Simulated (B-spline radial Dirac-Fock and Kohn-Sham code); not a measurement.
Compton profile of Np⁵⁶⁺

System: neptunium as Np⁵⁶⁺, [Kr] 4d1.

Method: the impulse approximation on Dirac-Fock orbitals of the configuration average with a finite nucleus. Computed with a radial finite-basis atomic code. pz is in atomic units of momentum; subshell profiles are per electron, for a selection of subshells; open shells are spread over both j values by their weights.

```
 pz   J total   J 3s1/2   J 3d3/2   J 4p1/2   J 4d5/2
  0     1.341    0.0560    0.0234    0.0615    0.0487
0.5     1.338    0.0558    0.0234    0.0615    0.0487
0.6     1.337    0.0557    0.0234    0.0615    0.0487
0.8     1.333    0.0555    0.0234    0.0615    0.0487
  1     1.329    0.0552    0.0234    0.0614    0.0487
1.2     1.323    0.0548    0.0234    0.0614    0.0487
1.4     1.317    0.0544    0.0234    0.0613    0.0487
1.6     1.309    0.0539    0.0234    0.0612    0.0487
1.8     1.301    0.0533    0.0234    0.0610    0.0487
  2     1.291    0.0527    0.0234    0.0608    0.0487
2.5     1.262    0.0509    0.0234    0.0599    0.0486
  3     1.227    0.0488    0.0234    0.0585    0.0485
  4     1.141    0.0438    0.0234    0.0536    0.0477
  5     1.041    0.0382    0.0234    0.0462    0.0457
  7    0.8406    0.0268    0.0232    0.0278    0.0369
 10    0.6281    0.0133    0.0221   0.00941    0.0178
 15    0.4226   0.00500    0.0176   0.00578   0.00373
 20    0.2688   0.00448    0.0115   0.00360   0.00308
 30    0.1166   0.00250   0.00345  0.000484   0.00142
 40   0.05905  0.000668  0.000923  0.000354  0.000383
 60   0.02011  0.000141  8.20e-05  0.000187  2.95e-05
100  0.004810  8.97e-05  2.16e-06  2.64e-05    < 1e-6
```

J(0) = 1.341. The 4p3/2 subshell gives the largest part, 20 %.

Mean momentum ⟨p⟩ by subshell (a.u.): 1s1/2 114, 2s1/2 40.4, 2p1/2 52.4, 2p3/2 41.9, 3s1/2 20.4, 3p1/2 24.2, 3p3/2 21.2, 3d3/2 25.3, 3d5/2 24.3, 4s1/2 12.5, 4p1/2 13.9, 4p3/2 12.8, 4d3/2 14.5, 4d5/2 14.2.
